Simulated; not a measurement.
`C[CH2][Mg][F]` + `[OH][InH2]` → `CC[O][InH2]` + `[F][MgH]`  (substitution at a C–Mg bond)

Computed with an electronic-structure code on PBE0-D4/def2-TZVP structures; ΔE is electronic, products minus reactants. CBS: MP2 limit from def2 TZ/QZ plus the TZ coupled-cluster correction, frozen cores. Functionals use def2-TZVPP. Elements past krypton have def2 core potentials. For In, Mg outer-core shells are correlated without core-valence functions, which leaves a few kJ/mol of doubt a bond. One conformer a species, not always the lowest.

```
         level  ΔE (kJ/mol)  difference from CCSD(T)/CBS
     r2SCAN-D4         53.3                         -7.2
  CAM-B3LYP-D4         48.9                        -11.6
       ωB97X-V         48.5                        -12.0
           PBE         61.3                          0.8
          BLYP         62.3                          1.8
       r2SCAN0         54.9                         -5.6
   HF/def2-SVP         27.8                        -32.7
 HF/def2-TZVPP         41.7                        -18.8
 HF/def2-QZVPP         40.8                        -19.7
MP2/def2-QZVPP         67.7                          7.2
   CCSD(T)/CBS         60.5                            0
```

Task: What do rigid-rotor, harmonic-oscillator terms from PBE0-D4/def2-TZVP frequencies (298.15 K, 1 bar) make of the CCSD(T)/CBS value? (An estimate is asked.)

Result: The calculation gave: ΔZPE = -5.7 kJ/mol, ΔH = +54.5 kJ/mol, ΔS = -19 J/(mol·K), ΔG = +60.2 kJ/mol. Modes under 50 cm⁻¹ make the entropy rough.

Largest T1 diagnostic among the species: 0.017.

The D4 term adds −7.5 kJ/mol with B3LYP and −4.0 kJ/mol with PBE0; it sums over pairs of atoms, weighted by their polarisabilities, and B3LYP, whose exchange is more repulsive, gets the larger term. From BLYP to BHLYP (50 % exact exchange), in def2-TZVPP and without D4, ΔE moves by −9.2 kJ/mol. At CCSD(T), def2-SVP lies −23.3 kJ/mol from the extrapolated value and def2-TZVPP −3.5 kJ/mol.

B3LYP here is the variant with VWN-RPA as its local correlation; programs differ in this.

CCSD(T)/CBS has its own doubt, a few kJ/mol and more with outer-core shells, so smaller differences from it don't rank the levels.

Wall times of runs on species here (3 to 11 atoms): PBE0-D4/def2-TZVPP single point (4 runs), 0.35 to 4.4 s each; CCSD(T)/def2-SVP single point (4 runs), 0.3 to 11 s each; PBE0-D4/def2-TZVP relaxation (4 runs), 2.3 to 29 s each; PBE0-D4/def2-TZVP vibrational analysis (4 runs), 5.5 s to 5.3 min each. They ran on 2 threads of AMD EPYC 7R13 (where recorded). Some hosts were shared with other jobs. The program was a development build.
